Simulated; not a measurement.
Computed with an electronic-structure code on PBE0-D4/def2-TZVP structures; ΔE is electronic, products minus reactants. CCSD(T)/CBS adds triple-zeta CCSD(T) − MP2 to the extrapolated MP2 energy (def2 sets, frozen cores). This one scheme is used for every species. DFT in def2-TZVPP. B3LYP here is the variant with VWN-RPA as its local correlation; programs differ in this. Each species was taken in one conformer, which may not be the lowest. Close contacts that the SMILES don't draw, and that count in the energies: Al···F 2.14 Å in `FC[BH][AlH2]`.

Reaction (substitution at a C–B bond): `FC[BH][AlH2]` + `N#CO` → `N#COCF` + `[BH2][AlH2]`

| level | ΔE (kJ/mol) | difference from CCSD(T)/CBS |
| --- | --- | --- |
| PBE-D4 | 83.5 | 4.9 |
| r2SCAN-D4 | 84.3 | 5.7 |
| PBE0-D4 | 79.1 | 0.5 |
| B3LYP-D4 | 74.6 | -4.0 |
| ωB97X-V | 73.9 | -4.7 |
| ωB97M-V | 83.0 | 4.4 |
| B2PLYP | 73.1 | -5.5 |
| PBE | 81.8 | 3.2 |
| r2SCAN | 84.1 | 5.5 |
| PBE0 | 77.8 | -0.8 |
| B3LYP | 71.8 | -6.8 |
| HF/def2-TZVPP | 46.6 | -32.0 |
| MP2/def2-TZVPP | 75.6 | -3.0 |
| SCS-MP2/def2-TZVPP | 67.8 | -10.8 |
| CCSD/def2-TZVPP | 68.9 | -9.7 |
| CCSD(T)/def2-TZVPP | 72.0 | -6.6 |
| HF/def2-QZVPP | 47.0 | -31.6 |
| MP2/def2-QZVPP | 79.5 | 0.9 |
| SCS-MP2/def2-QZVPP | 71.8 | -6.8 |
| HF/CBS(def2) | 47.0 | -31.6 |
| MP2/CBS(def2) | 82.2 | 3.6 |
| CCSD/CBS(def2) | 75.5 | -3.1 |
| CCSD(T)/CBS | 78.6 | 0 |

Largest T1 diagnostic among the species: 0.014.

In def2-TZVPP, CCSD(T) changes the Hartree–Fock value by +25.3 kJ/mol (the triples alone add +3.1 kJ/mol) and MP2 changes it by +28.9 kJ/mol. From PBE to PBE0 (25 % exact exchange), in def2-TZVPP and without D4, ΔE moves by −4.1 kJ/mol.

CCSD(T)/CBS has its own doubt, a few kJ/mol and more with outer-core shells, so smaller differences from it don't rank the levels.

Wall-clock times of runs on species here (4 to 9 atoms): PBE-D4/def2-TZVPP single point (4 runs), 0.7 to 2.4 s each on 2 threads; B97M-V/def2-TZVPP single point (3 runs), 1.9 to 7.5 s each on 2 threads; CCSD(T)/def2-TZVPP single point (4 runs), 2.7 to 45 s each on 2 threads, plus one NVIDIA H100 GPU for one of the runs; PBE0-D4/def2-TZVP vibrational analysis (3 runs), 16 to 97 s each on 2 threads. They ran on various AMD EPYC and Intel Xeon processors. The hosts and some GPUs were shared, so the times are rough. The program was a development build.
